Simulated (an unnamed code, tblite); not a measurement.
Series Cu(amdMe)L: vertical triplet (eV) at several levels, gas phase, relaxed structures; the unnamed code, xTB through tblite. xTB has no spin-polarisation term. Names give formal oxidation states. The structures are stationary points that may keep the symmetry of their start. Remarks come from the PBE and PBE0 runs and from stability tests at other levels; not every state was tested. HOMO above LUMO (over both spins in singlets and doublets, within one spin in higher multiplets; at PBE or PBE0), or a gap under 0.15 eV within one spin, warns that the state may not be the lowest or that an electron is smeared out.

```tsv
species	state	geometry	GFN1-xTB	GFN2-xTB	PBE-D4/def2-TZVP	r2SCAN-D4/def2-TZVP	PBE0-D4/def2-TZVP	remarks
Cu(amdMe)(C2H4) (C6H13CuN2)	singlet	PBE-D4/def2-SVP	3.46	3.70	3.25	3.26	3.45	restricted SCF unstable in HF, gap within one spin near zero at PBE or PBE0 (triplet)
Cu(amdMe)(C3H6) (C7H15CuN2)	singlet	PBE-D4/def2-SVP	3.50	3.75	3.27	3.29	3.48	restricted SCF unstable in HF, gap within one spin near zero at PBE or PBE0 (triplet)
Cu(amdMe)(CNtBu) (C9H18CuN3)	singlet	PBE-D4/def2-SVP	2.87	3.14	2.97	2.99	3.23	–
```

Problem. Estimate the rows for Cu(amdMe)(C2H2) (C6H11CuN2) (singlet, r2SCAN-D4/def2-SVP geometry).

Solution. 
| species | state | geometry | GFN1-xTB | GFN2-xTB | PBE-D4/def2-TZVP | r2SCAN-D4/def2-TZVP | PBE0-D4/def2-TZVP | remarks |
| --- | --- | --- | --- | --- | --- | --- | --- | --- |
| Cu(amdMe)(C2H2) (C6H11CuN2) | singlet | r2SCAN-D4/def2-SVP | 3.62 | 3.96 | 3.28 | 3.29 | 3.51 | restricted SCF unstable in HF, gap within one spin near zero at PBE or PBE0 (triplet) |

Over the 4 species that have every level, the mean is 3.36 at GFN1-xTB, 3.64 at GFN2-xTB, 3.19 at PBE-D4/def2-TZVP, 3.21 at r2SCAN-D4/def2-TZVP, 3.42 at PBE0-D4/def2-TZVP.

Cost, on AMD EPYC 7R13 or Arm Neoverse V1: r2SCAN-D4/def2-SVP relaxation in the unnamed code (20 atoms), 65 s on 4 threads. Each time covers all that its run computed. The hosts were shared, so the times are rough. The unnamed code was a development build.
